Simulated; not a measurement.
Results of a calculation; reference values are marked as such.
Species: Sg+. Configuration: [Rn] 5f14 6d3 7s2.

Code: a radial shooting solver on a logarithmic mesh with Libxc functionals. Model: scalar-relativistic Kohn-Sham, PBE, spin-unpolarised, spherical densities, finite nucleus; Fermi nuclear charge, rms radius 5.97 fm (estimated from 0.836 A^(1/3) + 0.57 fm).

Energy parts (eV):
total: -1100812.57
kinetic: 1394559.52
electron-nucleus: -2877018.65
Hartree: 398350.93
exchange-correlation: -16704.38

Orbitals (lengths in bohr, moments of r in powers of bohr; <r^-3> diverges for s and p1/2; r(90%) holds 90 % of the orbital's charge):
orbital  occ.  eigenvalue (eV)      <r>       <r^4>  <r^-3>  r(90%)
1s          2        -165709.8  0.01087   8.798e-08       -  0.0205
2s          2        -32853.95  0.04558  0.00001112       -  0.0718
2p          6        -25611.62  0.04466  0.00001216   89220  0.0734
3s          2        -8667.475   0.1184   0.0003926       -   0.174
3p          6        -6717.217   0.1263   0.0005379   22920   0.189
3d         10        -5389.027   0.1159   0.0004271    2179   0.179
4s          2        -2397.520   0.2530    0.007439       -   0.362
4p          6        -1764.688   0.2796     0.01138    6482   0.403
4d         10        -1258.504   0.2886     0.01387   576.2   0.425
4f         14        -767.0479   0.2762     0.01322   134.5   0.421
5s          2        -588.0003   0.5059      0.1138       -   0.712
5p          6        -381.2756   0.5794      0.2006    1761   0.821
5d         10        -202.5172   0.6616      0.3658   134.5   0.957
5f         14         -38.9525   0.8614       1.439   19.76    1.33
6s          2         -99.7716    1.080       2.410       -    1.53
6p          6         -49.4120    1.365       6.527   294.8    1.96
6d          3         -11.8420    2.158       52.57   10.27    3.31
7s          2         -14.1894    2.791       114.3       -    4.03

The highest occupied level is 6d at -11.842 eV. Summed over all electrons, <r^2> = 72.27 bohr^2, which gives a Langevin (diamagnetic) susceptibility term of -57.2 x 10^-6 cm^3/mol.

Time and hardware: the run behind this took 0.19 s (wall time) on one thread (processor not recorded).
